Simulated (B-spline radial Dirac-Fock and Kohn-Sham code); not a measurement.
# X-ray form factors of neptunium in several charge states

Model: Dirac-Fock densities. Program: a radial finite-basis atomic code.

Configurations: Np⁸⁸⁺ [He] 2s2 2p1; Np⁹⁰⁺ [He] 2s1; Np⁹¹⁺ 1s2; Np⁹²⁺ 1s1. The first column is f₀ of Np⁸⁸⁺, the others are differences from it.

| s (Å⁻¹) | Np⁸⁸⁺ | Δ Np⁹⁰⁺ | Δ Np⁹¹⁺ | Δ Np⁹²⁺ |
| --- | --- | --- | --- | --- |
| 0 | 5.000 | -2.000 | -3.000 | -4.000 |
| 0.1 | 4.999 | -2.000 | -2.999 | -3.999 |
| 0.2 | 4.997 | -1.998 | -2.997 | -3.997 |
| 0.3 | 4.993 | -1.996 | -2.993 | -3.993 |
| 0.4 | 4.988 | -1.992 | -2.988 | -3.988 |
| 0.5 | 4.981 | -1.988 | -2.982 | -3.981 |
| 0.7 | 4.962 | -1.976 | -2.964 | -3.963 |
| 0.9 | 4.938 | -1.961 | -2.941 | -3.939 |
| 1.1 | 4.908 | -1.942 | -2.912 | -3.910 |
| 1.4 | 4.852 | -1.907 | -2.859 | -3.855 |

Values without a named source are computed, but for edge energies of neutral atoms, which are taken from tables.
